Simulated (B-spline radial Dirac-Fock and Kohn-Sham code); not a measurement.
**Relativistic shifts of the levels of Np²⁵⁺**

System: the Np²⁵⁺ ion, configuration 1s2 2s2 2p6 3s2 3p6 3d10 4s2 4p6 4d10 4f14 5s2 5p6.

Both columns are ΔSCF binding energies of the configuration average from an atomic code on a B-spline grid: non-relativistic Hartree-Fock with a point nucleus, and Dirac-Fock with a finite nucleus and the Coulomb interaction alone, averaged over the two j levels with weights 2j+1.

| shell | Hartree-Fock (eV) | Dirac-Fock (eV) | shift (eV) | shift (%) |
| --- | --- | --- | --- | --- |
| 1s | 103987.1 | 120085.0 | +16097.91 | +15.48 |
| 2s | 18738.8 | 23193.1 | +4454.30 | +23.77 |
| 2p | 18131.6 | 19669.7 | +1538.11 | +8.48 |
| 3s | 5258.9 | 6411.6 | +1152.70 | +21.92 |
| 3p | 4962.6 | 5407.6 | +444.97 | +8.97 |
| 3d | 4415.2 | 4389.3 | -25.89 | -0.59 |
| 4s | 1814.7 | 2134.9 | +320.20 | +17.64 |
| 4p | 1675.7 | 1795.8 | +120.04 | +7.16 |
| 4d | 1417.6 | 1409.8 | -7.83 | -0.55 |
| 4f | 1062.4 | 1026.3 | -36.11 | -3.40 |
| 5s | 817.2 | 911.8 | +94.65 | +11.58 |
| 5p | 752.3 | 786.8 | +34.47 | +4.58 |

Relativity binds 1s, 2s, 2p, 3s, 3p, 4s, 4p, 5s, 5p more strongly, among those listed most of all 2s in relative terms, and 3d, 4d, 4f more weakly, because the contracted s and p shells screen the nucleus better.

Values without a named source are computed, but for edge energies of neutral atoms, which are taken from tables.
